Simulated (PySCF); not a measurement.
# Simulated absorption spectrum

Species: C7H12P2.
SMILES: `C#CP(/C=C\P)CCC`

Method used: TDDFT CAM-B3LYP/def2-SVPD, vertical, gas phase, core orbitals frozen in the response in PySCF 2.14.0, density-fitted response routines. The structure is a single PBE0-D3(BJ)/def2-SVP conformer in the gas phase; no vibrational or solvent corrections.

Computed states:

```tsv
state	E (eV)	f
S1	4.91	0.095
S2	5.53	0.037
S3	5.76	0.145
S4	6.00	0.132
S5	6.13	0.0015
S6	6.48	0.034
S7	6.50	0.011
S8	6.61	0.0025
S9	6.69	0.046
S10	6.78	0.038
```

Each state is given a Gaussian of 0.5 eV full width at half maximum, with ε(max) = 2.175×10⁸ f / Δν̃ (Δν̃ the width in cm⁻¹). The width is an assumption, not a result. The curve ends short of the highest state used, and states not computed would add to its high-energy end.

Q: Give the broadened spectrum and its maxima.

A: 
| E (eV) | ε (L mol⁻¹ cm⁻¹) |
| --- | --- |
| 4.16 | 10 |
| 4.25 | 41 |
| 4.34 | 139 |
| 4.42 | 356 |
| 4.51 | 866 |
| 4.60 | 1759 |
| 4.69 | 2987 |
| 4.77 | 4113 |
| 4.86 | 4983 |
| 4.95 | 5072 |
| 5.04 | 4402 |
| 5.12 | 3532 |
| 5.21 | 2814 |
| 5.30 | 2847 |
| 5.39 | 3839 |
| 5.48 | 5705 |
| 5.56 | 7840 |
| 5.65 | 10313 |
| 5.74 | 12286 |
| 5.83 | 13242 |
| 5.91 | 13023 |
| 6.00 | 11649 |
| 6.09 | 9508 |
| 6.18 | 7299 |

Maxima: 252 nm (4.91 eV), ε about 5100, made up of S1 (99%); 212 nm (5.85 eV), ε about 13000, made up of S3 (53%) and S4 (42%) (ε in L mol⁻¹ cm⁻¹; maxima over ε = 5, shares over 10%).

Q: What would ε be at 5.85 eV, the highest of these maxima, with half the width (0.25 eV)?

A: About 15800 L mol⁻¹ cm⁻¹ against 13300, a factor of about 1.2; a lone state at its own centre would give exactly 2.

Q: On this curve, what absorbance would a 10⁻⁴ mol/L sample give at 280 nm over a 1 cm path?

A: 280 nm is 4.428 eV, where ε is about 390 L mol⁻¹ cm⁻¹, so A = ε c l ≈ 0.039 (Beer–Lambert, with the gas-phase spectrum and the assumed width).

Q: Coming from long wavelengths, where does ε first pass 100 L mol⁻¹ cm⁻¹?

A: At about 287 nm (4.31 eV), 0.60 eV below S1.

The vertical ionisation energy (ΔSCF) is 8.20 eV, 1.42 eV above S10.

Cost: the TDDFT CAM-B3LYP/def2-SVPD run behind this (21 atoms in its input) took 4.5 min of wall time on one thread of AMD EPYC 7R43, with a peak memory of 1.6 GiB. The host was shared with other jobs.
